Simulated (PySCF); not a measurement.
# Radial density of Fm³⁺ (fermium, charge +3)

B3LYP, [Rn] 5f11, one real determinant. All numbers are calculated (PySCF 2.14, scalar relativity by spin-free X2C-1e, in cc-pVDZ-X2C (9s8p6d4f1g, 100 functions)).

```csv
r (bohr),4πr²ρ (e/bohr),4πr²(ρα − ρβ)
0.0111,137.6,0.0008
0.0187,136.9,0.0019
0.0314,196.1,0.0023
0.0529,171.7,0.0082
0.0889,184.7,0.1281
0.150,147.2,0.6726
0.252,147.4,0.7315
0.423,62.49,0.1973
0.712,45.95,3.1586
1.20,18.39,2.1651
2.01,3.932,0.2681
3.39,0.1043,0.0029
5.70,0.0002425,0.0000
```

Densities and radii are taken from the X2C orbitals without a picture-change correction, which distorts them close to the nucleus.

⟨L²⟩ = 34.01 against 42 for a pure I term, so this real determinant mixes terms. Spin-orbit coupling, absent here, splits the open shell strongly.
